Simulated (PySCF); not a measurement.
F₆Te, charge +1, doublet, geometry from GFN2-xTB (a state made from the parent by changing its charge; the spin is typed, not shown lowest) (core potentials on Te).

Here is a job for PySCF.
```python
from pyscf import gto, scf

mol = gto.Mole()
mol.atom = '''
    F    -0.45802104   -1.30683244   -1.30269736
    Te    0.00000000   -0.00000000   -0.00000000
    F     1.83813753   -0.20566203   -0.43996392
    F     0.16149878   -1.36546945    1.31302172
    F    -0.16149878    1.36546945   -1.31302172
    F     0.45802104    1.30683244    1.30269736
    F    -1.83813753    0.20566203    0.43996392
'''
mol.basis = 'def2-svp'
mol.ecp = {'Te': 'def2-svp'}
mol.charge = 1
mol.spin = 1
mol.verbose = 4
mol.build()

mf = scf.UHF(mol)
mf = mf.density_fit(auxbasis='def2-universal-jkfit')
mf.kernel()
```

Problem. What does this run give for the nuclear repulsion energy, Mulliken (on the basis functions themselves) charges in atom order, number of basis functions, HOMO energy?

Solution. 
```json
{
 "nuclear_repulsion_energy": "585.8448 Eh",
 "Mulliken (on the basis functions themselves) charges in atom order": "F1 -0.22, Te2 2.55, F3 -0.32, F4 -0.22, F5 -0.22, F6 -0.22, F7 -0.32",
 "number_of_basis_functions": "110",
 "HOMO energy": "-22.06 eV"
}
```

These values belong to the state on which the SCF converged, which isn't shown to be the lowest. The geometry is a regular octahedron, in which all fluorines are equivalent. Their unequal charges show that this UHF state breaks the symmetry, and which opposite pair differs from the other four is arbitrary.
